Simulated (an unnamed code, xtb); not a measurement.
C4H6BClSi: 11 structures ranked

11 gas-phase structures of C4H6BClSi, from a drawn sample of its isomers (lower ones may exist). Each was relaxed with GFN2-xTB:

A. `BC1=C(Cl)[SiH2]C=C1`, a singlet
B. `B[Si@@H]1C=CC(Cl)=C1`, a singlet
C. `BC1=CC=C(Cl)[SiH2]1`, a singlet
D. `BC1=CC(Cl)=C[SiH2]1`, a singlet
E. `BC1=C[SiH2]C=C1Cl`, a singlet
F. `BC1=C(Cl)C=C[SiH2]1`, a singlet
G. `BC1=CC=C[Si@@H]1Cl`, a singlet
H. `BC1=C[Si@@H](Cl)C=C1`, a singlet
I. `B[Si]1(Cl)C=CC=C1`, a singlet
J. `BC1=C[SiH2]C(Cl)=C1`, a singlet
K. `B[Si@@H]1C=CC=C1Cl`, a singlet

**Question.** Which do you expect lowest at r2SCAN-D4/def2-SVP//GFN2-xTB, and how would the others follow?

**Answer.** Calculated order at r2SCAN-D4/def2-SVP//GFN2-xTB: G (0.000), H (0.192), I (0.641), F (1.303), D (1.385), C (1.406), E (1.572), A (1.609), J (1.697), B (2.078), K (2.176) eV. Less than 1 kcal/mol parts D and C; E and A, so the order within those pairs means little.

Energies above the lowest of each column, in eV; the last columns are at r2SCAN-D4/def2-SVP geometries and were run for some of them only (a dash: not run or not comparable):

```csv
structure,GFN2-xTB,HF/STO-3G,r2SCAN-D4/def2-SVP//GFN2-xTB,r2SCAN-D4/def2-SVP,CCSD(T)/def2-SVP + ΔMP2/def2-TZVPP
G,0.000,0.000,0.000,0.000,0.000
H,0.139,0.062,0.192,0.223,0.159
I,0.627,0.427,0.641,0.615,0.588
F,0.873,1.457,1.303,–,–
D,0.905,1.432,1.385,–,–
C,0.933,1.489,1.406,–,–
E,1.036,1.520,1.572,–,–
A,1.043,1.612,1.609,–,–
J,1.090,1.543,1.697,–,–
B,1.536,1.950,2.078,–,–
K,1.589,2.001,2.176,–,–
```

Every level run on G puts it lowest or level with the lowest. Flexible structures stand in one conformer each, not always the lowest. Frequencies (GFN2-xTB) were run for G, H, I alone. ΔMP2 is the change of the MP2 energy from the smaller to the larger basis.

Over these structures GFN2-xTB departs from r2SCAN-D4/def2-SVP//GFN2-xTB by 0.201 eV on average once a common shift is removed. The r2SCAN-D4/def2-SVP//GFN2-xTB energy: about 10 s on a shared host (unnamed code, xtb 6.7.1).

Hardware used for the timed runs behind this: 2 threads of Intel Xeon at 2.5 GHz (Skylake/Cascade Lake). The machines were shared with other jobs. The unnamed code was a development build.
